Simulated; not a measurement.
**Cost against result**

Saddle point of CH8SSi2, closed shell (CH₈SSi₂ ([CH3][SiH]([SiH3])[SH]) → Si₂H₄S ([SiH3][SiH][S]) + CH₄; bonds formed: C2–H4; bonds broken: Si1–C2, S3–H4), PBE0-D4/def2-TZVP structure:

```json
{"atom": "Si1", "x (Å)": "-0.0184", "y (Å)": "-0.1744", "z (Å)": "-0.9833"}
{"atom": "C2", "x (Å)": "0.8448", "y (Å)": "1.3107", "z (Å)": "0.2318"}
{"atom": "S3", "x (Å)": "1.6930", "y (Å)": "-0.9391", "z (Å)": "-1.7683"}
{"atom": "H4", "x (Å)": "1.4845", "y (Å)": "0.4647", "z (Å)": "-0.6046"}
{"atom": "H5", "x (Å)": "-0.9064", "y (Å)": "0.6846", "z (Å)": "-1.8192"}
{"atom": "Si6", "x (Å)": "-1.2308", "y (Å)": "-1.3538", "z (Å)": "0.6392"}
{"atom": "H7", "x (Å)": "0.9522", "y (Å)": "0.9408", "z (Å)": "1.2489"}
{"atom": "H8", "x (Å)": "-0.0524", "y (Å)": "1.9283", "z (Å)": "0.1232"}
{"atom": "H9", "x (Å)": "1.6796", "y (Å)": "1.9808", "z (Å)": "-0.0078"}
{"atom": "H10", "x (Å)": "-2.2812", "y (Å)": "-0.4999", "z (Å)": "1.2611"}
{"atom": "H11", "x (Å)": "-0.2899", "y (Å)": "-1.8182", "z (Å)": "1.6915"}
{"atom": "H12", "x (Å)": "-1.8751", "y (Å)": "-2.5242", "z (Å)": "-0.0126"}
```

Barriers are electronic and count from the start structure reached by relaxing down the imaginary mode.

Program: an electronic-structure code. Basis: as named in each row. Cores are frozen in the correlated methods. B3LYP uses VWN-RPA correlation. Extrapolation: Hartree–Fock as exp(−7.88 √X), correlation as X^−2.97.

Times are rough, for one single point on 4 threads of a shared host (Arm Neoverse V2).

The estimate by CCSD(T) at an estimated basis limit (MP2 extrapolated from triple and quadruple zeta, plus CCSD(T) − MP2 in triple zeta) is 233.6 kJ/mol.

```tsv
method	basis	time (s)	barrier (kJ/mol)	method less estimate
HF	STO-3G	under 1	602.5	368.9
PBE-D4	STO-3G	under 1	435.0	201.4
SPW92	def2-SVP	under 1	193.1	-40.5
B3LYP-D4	6-31G	under 1	267.5	33.9
PBE-D4	def2-SVP	under 1	208.5	-25.1
PBE0-D4	def2-SVP	1	228.5	-5.1
SPW92	def2-TZVPP	1	186.6	-47.0
PBE-D4	def2-TZVPP	2	201.4	-32.2
BLYP-D4	def2-TZVPP	2	217.3	-16.3
B3LYP-D4	def2-TZVPP	3	231.1	-2.5
BHLYP-D4	def2-TZVPP	3	253.3	19.7
CCSD(T)	def2-SVP	3	261.1	27.5
PBE0-D4	def2-TZVPP	3	219.8	-13.8
CAM-B3LYP-D4	def2-TZVPP	3	242.2	8.6
r2SCAN-D4	def2-TZVPP	4	212.9	-20.7
wB97M-V	def2-SVP	4	245.2	11.6
RPA on PBE	def2-TZVPP	5	241.2	7.6
r2SCAN0-D4	def2-TZVPP	5	225.8	-7.8
B2PLYP	def2-TZVPP	6	233.9	0.3
PBE-QIDH	def2-TZVPP	6	231.8	-1.9
wB97X-V	def2-TZVPP	8	242.7	9.1
wB97M-V	def2-TZVPP	8	236.2	2.6
B97M-V	def2-TZVPP	9	220.8	-12.8
MP2	def2-QZVPP	21	225.1	-8.5
CCSD(T)	def2-TZVPP	110	240.1	6.5
```

All methods are single points on the PBE0-D4 structures.

T1 diagnostic: at most 0.017.

Labels in which every atom is bracketed show which atoms are joined, not bond orders.
